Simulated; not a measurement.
Neutral einsteinium, configuration [Hg] 5f12 6p5 7s2 (not the ground configuration). All-electron calculation, scalar-relativistic Kohn-Sham, PBE, spin-polarised, spherical densities, finite nucleus; open shells are filled with parallel spins first (spin-orbit coupling, left out, can overturn this in heavy ions); Fermi nuclear charge, rms radius 5.85 fm (estimated from 0.836 A^(1/3) + 0.57 fm). Program: a radial shooting solver on a logarithmic mesh with Libxc functionals. Some entries of the table are withheld. Estimate them.

| orbital | occ. | eigenvalue (hartree) | r(max) (bohr) |
|---|---|---|---|
| 1s up | 1 | -5107.639 | 0.007065 |
| 1s down | 1 | -5107.637 | 0.007065 |
| 2s up | 1 | -982.9032 | 0.04297 |
| 2s down | 1 | -982.9021 | 0.04297 |
| 2p up | 3 | -793.8296 | 0.03756 |
| 2p down | 3 | -793.8281 | 0.03756 |
| 3s up | 1 | -253.8002 | 0.1223 |
| 3s down | 1 | -253.7898 | 0.1223 |
| 3p up | 3 | -202.1830 | 0.1269 |
| 3p down | 3 | -202.1719 | 0.1269 |
| 3d up | 5 | -162.3065 | 0.1042 |
| 3d down | 5 | -162.2976 | 0.1042 |
| 4s up | 1 | -67.25535 | 0.2713 |
| 4s down | 1 | -67.24788 | 0.2713 |
| 4p up | 3 | -50.44231 | 0.2936 |
| 4p down | 3 | -50.43584 | 0.2936 |
| 4d up | 5 | -35.25355 | 0.2960 |
| 4d down | 5 | -35.24635 | 0.2961 |
| 4f up | 7 | -19.79473 | 0.2536 |
| 4f down | 7 | -19.78414 | 0.2536 |
| 5s up | 1 | -15.31230 | 0.5533 |
| 5s down | 1 | -15.28066 | 0.5531 |
| 5p up | 3 | -9.94802 | 0.6191 |
| 5p down | 3 | -9.90884 | 0.6188 |
| 5d up | 5 | -4.79042 | 0.6913 |
| 5d down | 5 | -4.74376 | 0.6907 |
| 6s up | 1 | -2.13242 | 1.167 |
| 6s down | 1 | -2.07163 | 1.166 |
| 6p up | 3 | -0.91622 | 1.425 |
| 6p down | 2 | -0.86355 | 1.429 |
| 5f up | 7 | (1) | 0.8526 |
| 7s up | 1 | -0.15234 | 3.216 |
| 7s down | 1 | -0.14504 | 3.291 |
| 5f down | 5 | (2) | 0.8507 |
| 7p up | 0 | -0.03245 | 5.002 |
| 6d up | 0 | -0.03154 | 2.364 |
| 7p down | 0 | -0.03145 | 5.111 |
| 6d down | 0 | -0.01876 | 2.594 |

Answer. 
(1) 5f up eigenvalue (hartree): -0.15440
(2) 5f down eigenvalue (hartree): -0.10041

The calculation behind this took 0.52 s of wall time on one thread of Arm Neoverse N1. The host was shared with other jobs.
